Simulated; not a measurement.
`Sc1cc2sc(-c3cc4sc(-c5cc6sc(S)cc6s5)cc4s3)cc2s1`, 34 atoms. Hardware: 2 threads of AMD EPYC 7R13 on a shared host and a share (18 GiB) of an NVIDIA H100 80GB HBM3.

Single mean-field runs in def2-SVP, def2-TZVP are fitted with def2-universal-jkfit.

Question: How many basis functions does each of these runs have, and roughly what does it cost? PBE0-D4/def2-TZVP, charge 0 singlet, energy, from earlier orbitals; PBE-D4/def2-TZVP, charge 0 triplet at the geometry of the charge 0 singlet, energy, from earlier orbitals; PBE0-D4/def2-TZVP, charge 0 triplet at the geometry of the charge 0 singlet, energy; r2SCAN-D4/def2-TZVP, charge 0 singlet, energy and forces, from earlier orbitals; PBE-D4/def2-SVP, charge 0 singlet, energy, from earlier orbitals; PBE-D4/def2-SVP, charge 0 singlet, relaxation, 12 steps; PBE0-D4/def2-TZVP, charge 1 doublet at the geometry of the charge 0 singlet, energy; PBE0-D4/def2-TZVP, charge -1 doublet at the geometry of the charge 0 singlet, energy; PBE-D4/def2-TZVP, charge 1 doublet at the geometry of the charge 0 singlet, energy, from earlier orbitals; PBE-D4/def2-TZVP, charge 0 singlet, energy and forces, from earlier orbitals; PBE0-D4/def2-SVP, charge 0 singlet, energy, from earlier orbitals; PBE-D4/def2-TZVP, charge -1 doublet at the geometry of the charge 0 singlet, energy, from earlier orbitals.

Answer: Other jobs shared the machine, so times can vary by a factor of up to 3.

```tsv
run	functions	fitting or Cholesky vectors	wall time	peak host memory (GiB)
PBE-D4/def2-SVP, charge 0 singlet, energy, from earlier orbitals	436	2518	11 s	0.86
PBE0-D4/def2-SVP, charge 0 singlet, energy, from earlier orbitals	436	2518	12 s	0.86
PBE-D4/def2-TZVP, charge 1 doublet at the geometry of the charge 0 singlet, energy, from earlier orbitals	902	2518	14 s	1.3
PBE-D4/def2-TZVP, charge -1 doublet at the geometry of the charge 0 singlet, energy, from earlier orbitals	902	2518	14 s	1.3
PBE0-D4/def2-TZVP, charge -1 doublet at the geometry of the charge 0 singlet, energy	902	2518	18 s	1.5
PBE-D4/def2-TZVP, charge 0 triplet at the geometry of the charge 0 singlet, energy, from earlier orbitals	902	2518	19 s	1.3
PBE-D4/def2-TZVP, charge 0 singlet, energy and forces, from earlier orbitals	902	2518	20 s	1.1
PBE0-D4/def2-TZVP, charge 0 singlet, energy, from earlier orbitals	902	2518	21 s	1.1
r2SCAN-D4/def2-TZVP, charge 0 singlet, energy and forces, from earlier orbitals	902	2518	22 s	1.2
PBE0-D4/def2-TZVP, charge 1 doublet at the geometry of the charge 0 singlet, energy	902	2518	25 s	1.5
PBE0-D4/def2-TZVP, charge 0 triplet at the geometry of the charge 0 singlet, energy	902	2518	33 s	1.6
PBE-D4/def2-SVP, charge 0 singlet, relaxation, 12 steps	436	2518	49 s	0.93
```
